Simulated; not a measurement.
The same path of BF₂H₆NSi (11 atoms, charge 0, multiplicity 1) was run 3 times with different band settings. Lost on the way: B1–H2, N5–H11. Made: H2–H11.

Computed with RKS PBE0-D4/def2-SVP.

Relaxed end points:

```xyz
11
Properties=species:S:1:pos:R:3
B 0.114 -0.281 0.062
H -0.051 0.813 0.585
F 1.443 -0.593 -0.215
F -0.721 -0.558 -0.993
N -0.288 -1.426 1.219
H -0.823 -2.140 0.715
Si 1.217 -2.114 1.985
H 1.881 -2.996 0.999
H 2.037 -0.982 2.473
H 0.741 -2.927 3.145
H -0.925 -1.011 1.901
```

```xyz
11
Properties=species:S:1:pos:R:3
B 0.225 -0.777 -0.259
H -0.866 0.804 2.008
F 0.856 0.302 0.199
F -0.542 -0.629 -1.332
N 0.376 -2.016 0.384
H -0.151 -2.789 -0.010
Si 1.342 -2.333 1.820
H 1.514 -3.813 1.902
H 2.668 -1.665 1.697
H 0.669 -1.853 3.064
H -1.465 0.554 2.405
```

Common settings: movable images 7; climbing image yes; optimiser quadratic models (default); force threshold 0.05 eV/Å; end points relaxed.

| run | spring | start path | iteration limit |
| --- | --- | --- | --- |
| 1 | 5.0 eV/Å² | through a guess of the saddle point | 57 |
| 2 | 5.0 eV/Å² | straight line | 60 |
| 3 | 50.0 eV/Å² | through a guess of the saddle point | 60 |

(1) What does each run give, and how far can it be trusted?

## Answers

(1) Run 1: converged after 24 iterations, highest image 1.448 eV above the first end. The profile has 2 maxima (images 2, 5) with wells between them (image 4): this band takes more than one step, which may be the mechanism or a detour left from its start path. Neighbouring images differ by up to 1.6 eV, so the band resolves the path poorly. A vibrational analysis at the climbing image gives one clearly imaginary mode, 1406i cm⁻¹: a first-order saddle point.
Run 2: converged after 22 iterations, highest image 1.447 eV above the first end. Neighbouring images differ by up to 1.4 eV, so the band resolves the path poorly. Another band between the same ends (7 images) ends at a top of the same energy, where a vibrational analysis finds 1 clearly imaginary mode.
Run 3: converged after 21 iterations, highest image 1.447 eV above the first end. The profile has 2 maxima (images 2, 5) with wells between them (image 4): this band takes more than one step, which may be the mechanism or a detour left from its start path. Neighbouring images differ by up to 1.6 eV, so the band resolves the path poorly. Another band between the same ends (7 images) ends at a top of the same energy, where a vibrational analysis finds 1 clearly imaginary mode.
The orbitals stay closed-shell, which can raise the energy where a bond breaks towards radicals; this wasn't checked here.

Wall times: PBE0-D4/def2-SVP relaxation (2 runs, 11 atoms), 37 to 89 s each; PBE0-D4/def2-SVP vibrational analysis, 93 s; PBE0-D4/def2-SVP path search (3 runs, 11 atoms), 6.1 to 6.7 min each. They ran on 2 threads of Arm Neoverse V2. Launch command: `dft run input.yaml --threads 2 --pin off --max-ram 3072MiB --backend cpu --events-out ev --progress --plain --runs-dir out`. The times give a sense of scale, and aren't a controlled comparison. The hosts were shared, so the times are rough. The program was a development build.
